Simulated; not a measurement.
Reactions of BClH₆Si₂, SMILES `[SiH3][SiH2]BCl`.

Program: an electronic-structure code. Geometries: PBE0-D4/def2-TZVP. ΔE: electronic, gas phase. CCSD(T)/CBS adds triple-zeta CCSD(T) − MP2 to the extrapolated MP2 energy (def2 sets, frozen cores). This one scheme is used for every species. Functionals use def2-TZVPP. def2 core potentials past Kr. For Ge, Se, Te outer-core shells are correlated without core-valence functions, which leaves a few kJ/mol of doubt a bond. Scalar relativity is left out up to krypton. One conformer a species, not always the lowest.

```tsv
reaction	PBE0-D4 (kJ/mol)	r2SCAN-D4 (kJ/mol)	PBE-D4 (kJ/mol)	HF/CBS(def2) (kJ/mol)
`[SiH3][SiH2]BCl` → `B[SiH]([SiH3])Cl`	13	12	17	-3
`[SiH3][SiH2]BCl` + H₂S → `[SiH3][SiH2]BS` + HCl	-14	-14	-16	2
`[SiH3][SiH2]BCl` + H₂ → `[SiH3]BCl` + SiH₄	-1	-3	5	-46
`[SiH3][SiH2]BCl` + H₂ → `B[SiH2][SiH3]` + HCl	81	85	87	57
`[SiH3][SiH2]BCl` + `OCF` → `FCO[SiH2]BCl` + SiH₄	-53	-64	-46	-98
`[SiH3][SiH2]BCl` + `[OH][AlH2]` → `[AlH2][O]B[SiH2][SiH3]` + HCl	-41	-42	-39	-53
`[SiH3][SiH2]BCl` + H₂Te → `[SiH3][SiH2][TeH]` + `BCl`	-70	-68	-64	-82
`[SiH3][SiH2]BCl` + `CN[SiH2]F` → `CN([SiH3])[SiH2]F` + `[SiH3]BCl`	-25	-31	-19	-53
`[SiH3][SiH2]BCl` + `[SH][GeH3]` → `[SiH3][SiH2][S][GeH3]` + `BCl`	-69	-69	-64	-78
`[SiH3][SiH2]BCl` + `[SiH3][SeH]` → `[SiH3][Se]BCl` + `[SiH3][SiH3]`	-85	-87	-84	-85
```

Problem. Give the CCSD(T)/CBS values in the same order. (Estimate.)

Solution. The program gave: 9, -11, -10, 80, -71, -42, -77, -41, -76, -89 kJ/mol.

Largest T1 diagnostic: 0.016, for `[SiH3][SiH2]BS`.

Wall-clock times of runs on species here (2 to 13 atoms): PBE-D4/def2-TZVPP single point (23 runs), 0.1 to 3.9 s each; PBE0-D4/def2-TZVP vibrational analysis (18 runs), 0.15 s to 4.3 min each. They ran on 2 to 4 threads of various AMD EPYC, Arm Neoverse and Intel Xeon processors (where recorded). Some hosts were shared with other jobs. The program was a development build.
